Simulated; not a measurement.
Species: Es+. Configuration: [Rn] 5f10 6d1 7p1 (not the ground configuration). Method: scalar-relativistic Kohn-Sham, r2SCAN, spin-unpolarised, spherical densities, finite nucleus; meta-GGA in the generalised Kohn-Sham scheme; Fermi nuclear charge, rms radius 5.85 fm (estimated from 0.836 A^(1/3) + 0.57 fm); computed with a radial shooting solver on a logarithmic mesh with Libxc functionals.

X-ray form factor f0, the Fourier transform of the density (f0(0) = 98):

sin(theta)/lambda (1/angstrom),f0 (electrons)
0.05,96.579
0.1,93.196
0.15,88.977
0.2,84.340
0.25,79.549
0.3,74.877
0.4,66.534
0.5,59.703
0.6,54.085
0.8,45.292
1,38.716
1.25,32.461
1.5,27.443
2,19.888

Run time: the calculation behind this needed 0.18 s of wall time on one thread (processor not recorded).
